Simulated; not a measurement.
Rb8+, configuration [Ar] 3d10 4s1. All-electron calculation, scalar-relativistic Kohn-Sham, PBE, spin-polarised, spherical densities, finite nucleus; open shells are filled with parallel spins first (spin-orbit coupling, left out, can overturn this in heavy ions); Fermi nuclear charge, rms radius 4.2036 fm. Program: a radial shooting solver on a logarithmic mesh with Libxc functionals.

Local quantities along the radius. ELF = 1/(1 + alpha^2) is the electron localisation function; alpha = (tau - tau_W)/tau_unif compares the Pauli kinetic energy density with that of the uniform gas (summed over spins). tau is taken from the large components.

r (bohr)    ELF    alpha
0.002582  1.000  0.02058
0.003336  1.000  0.02174
0.004309  0.999  0.02364
0.005566  0.999  0.02662
0.00719   0.999  0.03129
0.009287  0.999  0.03876
0.0119    0.997  0.05080
0.01537   0.995  0.07280
0.01986   0.987   0.1154
0.02565   0.959   0.2055
0.03314   0.856   0.4096
0.0428    0.582   0.8470
0.05529   0.328    1.430
0.07142   0.335    1.408
0.09226   0.571   0.8667
0.1192    0.761   0.5598
0.154     0.752   0.5749
0.1989    0.473    1.056
0.2569    0.263    1.675
0.3318    0.490    1.021
0.4286    0.746   0.5835
0.5537    0.769   0.5473
0.7096    0.606   0.8070
0.9166    0.271    1.639
1.184     0.202    1.989
1.529     0.524   0.9525
1.976     0.828   0.4557
2.552     0.888   0.3552
3.297     0.779   0.5324

On this mesh the ELF has minima near r = 0.063, 0.26, 1.0 bohr, which separate the shells, and maxima near 0.14 (0.78), 0.49 (0.78), 2.6 (0.89).

Self-consistent cycle (total energy in hartree, residual of the potential): 1: -2939.210988, 2e+01; 2: -2954.600288, 1e+01; 3: -2962.346349, 9e-01; 4: -2962.502107, 8e-01; 5: -2962.537076, 9e-03; 6: -2962.537217, 2e-03; 7: -2962.537224, 3e-04; 8: -2962.537223, 8e-05; 9: -2962.537223, 6e-05; 10: -2962.537223, 2e-05; 11: -2962.537223, 1e-05; 12: -2962.537223, 8e-07; 13: -2962.537223, 6e-08; 14: -2962.537223, 6e-08; 15: -2962.537223, 3e-08; 16: -2962.537223, 1e-08; 17: -2962.537223, 3e-09.

The calculation behind this needed 0.23 s on one thread (processor not recorded).
